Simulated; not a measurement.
C2H8AlClSi (`[SiH3][AlH][CH2]CCl`), relaxed with RKS PBE0-D4/def2-TZVP from a PBE-D4/def2-SVP geometry. The force threshold is 0.005 eV/Å; the program also tests the step.

Total charge 0; spin multiplicity 1.

Start:

```xyz
13

Si   -1.295   -1.814    0.852
Al   -1.297    0.578    0.255
C     0.374    1.381   -0.454
C     1.553    0.442   -0.594
Cl    3.044    1.266   -1.250
H    -0.931   -2.650   -0.354
H    -0.233   -2.090    1.892
H    -2.604   -2.335    1.388
H    -2.582    1.525    0.409
H     0.128    1.847   -1.436
H     0.636    2.238    0.209
H     1.346   -0.393   -1.292
H     1.861    0.004    0.376
```

```csv
step,energy (eV),largest force (eV/Å),largest move (Å)
1,-29189.8717,0.490,0.000
2,-29189.9082,0.159,0.030
3,-29189.9115,0.060,0.022
4,-29189.9119,0.044,0.010
5,-29189.9120,0.019,0.003
6,-29189.9121,0.015,0.006
7,-29189.9121,0.002,0.004
```

End:

```xyz
13

Si   -1.288   -1.817    0.849
Al   -1.274    0.568    0.251
C     0.375    1.382   -0.456
C     1.546    0.449   -0.592
Cl    3.019    1.262   -1.241
H    -0.941   -2.653   -0.338
H    -0.251   -2.100    1.885
H    -2.594   -2.303    1.376
H    -2.551    1.501    0.411
H     0.131    1.835   -1.425
H     0.633    2.225    0.198
H     1.344   -0.371   -1.281
H     1.851    0.024    0.364
```

It took 36 s on 4 threads of an Arm Neoverse V1 on a shared host, with 0.67 GiB of host memory at the peak.
